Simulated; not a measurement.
Ionisation ladder of astatine, from At XLV to At LXVI. Each ion is in the ground configuration listed by NIST, and IE = E(next ion) - E(this ion). Calculated with a radial shooting solver on a logarithmic mesh with Libxc functionals: Dirac Kohn-Sham, PBE, spin-unpolarised, spherical densities, point nucleus; open shells are shared between the two j in proportion to 2j + 1.

At XLV: configuration [Kr] 4d5; E (hartree) -21651.7943; IE, Delta-SCF (eV) 2287.0; -e(HOMO) (eV) 2238.3; HOMO 4d5/2; <r> HOMO (bohr) 0.350; IE, NIST (eV) 2266; kind theory; error (eV) +21.0
At XLVI: configuration [Kr] 4d4; E (hartree) -21567.7488; IE, Delta-SCF (eV) 2353.3; -e(HOMO) (eV) 2304.1; HOMO 4d5/2; <r> HOMO (bohr) 0.348; IE, NIST (eV) 2373; kind theory; error (eV) -19.7
At XLVII: configuration [Kr] 4d3; E (hartree) -21481.2649; IE, Delta-SCF (eV) 2420.2; -e(HOMO) (eV) 2370.5; HOMO 4d5/2; <r> HOMO (bohr) 0.346; IE, NIST (eV) 2439; kind theory; error (eV) -18.8
At XLVIII: configuration [Kr] 4d2; E (hartree) -21392.3225; IE, Delta-SCF (eV) 2487.7; -e(HOMO) (eV) 2437.4; HOMO 4d5/2; <r> HOMO (bohr) 0.344; IE, NIST (eV) 2510; kind theory; error (eV) -22.3
At XLIX: configuration [Kr] 4d1; E (hartree) -21300.9025; IE, Delta-SCF (eV) 2555.6; -e(HOMO) (eV) 2504.8; HOMO 4d5/2; <r> HOMO (bohr) 0.341; IE, NIST (eV) 2576; kind theory; error (eV) -20.4
At L: configuration [Kr]; E (hartree) -21206.9861; IE, Delta-SCF (eV) 2913.3; -e(HOMO) (eV) 2812.7; HOMO 4p3/2; <r> HOMO (bohr) 0.346; IE, NIST (eV) 2841; kind theory; error (eV) +72.3
At LI: configuration [Ar] 3d10 4s2 4p5; E (hartree) -21099.9252; IE, Delta-SCF (eV) 2981.4; -e(HOMO) (eV) 2880.0; HOMO 4p3/2; <r> HOMO (bohr) 0.345; IE, NIST (eV) 2905; kind theory; error (eV) +76.4
At LII: configuration [Ar] 3d10 4s2 4p4; E (hartree) -20990.3594; IE, Delta-SCF (eV) 3049.8; -e(HOMO) (eV) 2947.5; HOMO 4p3/2; <r> HOMO (bohr) 0.343; IE, NIST (eV) 2977; kind theory; error (eV) +72.8
At LIII: configuration [Ar] 3d10 4s2 4p3; E (hartree) -20878.2797; IE, Delta-SCF (eV) 3118.4; -e(HOMO) (eV) 3015.2; HOMO 4p3/2; <r> HOMO (bohr) 0.341; IE, NIST (eV) 3042; kind theory; error (eV) +76.4
At LIV: configuration [Ar] 3d10 4s2 4p2; E (hartree) -20763.6794; IE, Delta-SCF (eV) 3187.2; -e(HOMO) (eV) 3083.0; HOMO 4p3/2; <r> HOMO (bohr) 0.340; IE, NIST (eV) 3312; kind theory; error (eV) -124.8
At LV: configuration [Ar] 3d10 4s2 4p1; E (hartree) -20646.5536; IE, Delta-SCF (eV) 3256.0; -e(HOMO) (eV) 3151.0; HOMO 4p3/2; <r> HOMO (bohr) 0.338; IE, NIST (eV) 3388; kind theory; error (eV) -132.0
At LVI: configuration [Ar] 3d10 4s2; E (hartree) -20526.8988; IE, Delta-SCF (eV) 3593.2; -e(HOMO) (eV) 3557.6; HOMO 4s1/2; <r> HOMO (bohr) 0.320; IE, NIST (eV) 3573; kind theory; error (eV) +20.2
At LVII: configuration [Ar] 3d10 4s1; E (hartree) -20394.8513; IE, Delta-SCF (eV) 3664.9; -e(HOMO) (eV) 3628.9; HOMO 4s1/2; <r> HOMO (bohr) 0.319; IE, NIST (eV) 3649; kind semi-emp.; error (eV) +15.9
At LVIII: configuration [Ar] 3d10; E (hartree) -20260.1703; IE, Delta-SCF (eV) 6031.8; -e(HOMO) (eV) 5901.0; HOMO 3d5/2; <r> HOMO (bohr) 0.149; IE, NIST (eV) 5976; kind theory; error (eV) +55.8
At LIX: configuration [Ar] 3d9; E (hartree) -20038.5060; IE, Delta-SCF (eV) 6188.0; -e(HOMO) (eV) 6055.6; HOMO 3d5/2; <r> HOMO (bohr) 0.148; IE, NIST (eV) 6122; kind theory; error (eV) +66.0
At LX: configuration [Ar] 3d8; E (hartree) -19811.1025; IE, Delta-SCF (eV) 6345.6; -e(HOMO) (eV) 6211.6; HOMO 3d5/2; <r> HOMO (bohr) 0.147; IE, NIST (eV) 6279; kind theory; error (eV) +66.6
At LXI: configuration [Ar] 3d7; E (hartree) -19577.9059; IE, Delta-SCF (eV) 6504.7; -e(HOMO) (eV) 6369.1; HOMO 3d5/2; <r> HOMO (bohr) 0.146; IE, NIST (eV) 6445; kind theory; error (eV) +59.7
At LXII: configuration [Ar] 3d6; E (hartree) -19338.8628; IE, Delta-SCF (eV) 6665.2; -e(HOMO) (eV) 6528.0; HOMO 3d5/2; <r> HOMO (bohr) 0.146; IE, NIST (eV) 6604; kind theory; error (eV) +61.2
At LXIII: configuration [Ar] 3d5; E (hartree) -19093.9209; IE, Delta-SCF (eV) 6827.1; -e(HOMO) (eV) 6688.3; HOMO 3d5/2; <r> HOMO (bohr) 0.145; IE, NIST (eV) 6759; kind theory; error (eV) +68.1
At LXIV: configuration [Ar] 3d4; E (hartree) -18843.0286; IE, Delta-SCF (eV) 6990.4; -e(HOMO) (eV) 6850.0; HOMO 3d5/2; <r> HOMO (bohr) 0.144; IE, NIST (eV) 7068; kind theory; error (eV) -77.6
At LXV: configuration [Ar] 3d3; E (hartree) -18586.1356; IE, Delta-SCF (eV) 7155.0; -e(HOMO) (eV) 7013.0; HOMO 3d5/2; <r> HOMO (bohr) 0.143; IE, NIST (eV) 7230; kind theory; error (eV) -75.0
At LXVI: configuration [Ar] 3d2; E (hartree) -18323.1929; IE, Delta-SCF (eV) 7320.9; -e(HOMO) (eV) 7177.3; HOMO 3d5/2; <r> HOMO (bohr) 0.142; IE, NIST (eV) 7410; kind theory; error (eV) -89.1

Reference values: NIST Atomic Spectra Database (exp. = measured, semi-emp. = semi-empirical, theory = theoretical value adopted there). The ionisation energy per charge of the ion left behind rises most, in proportion, at At LVIII ([Ar] 3d10), from 64.296 to 104.00 eV. Spin polarisation and multiplet splitting are left out, so open shells lie too high by an amount that depends on their filling. Sharing an open shell by 2j + 1 raises it above the true ground level by a part of the spin-orbit splitting, which enters the differences from NIST.

Beside tabulated values, note that spin-unpolarised runs miss the spin-polarisation part of the exchange energy of open shells.

Cost: 23 timed runs behind this needed 0.1 to 0.15 s of wall time each (median 0.13 s), on one thread (processor not recorded).
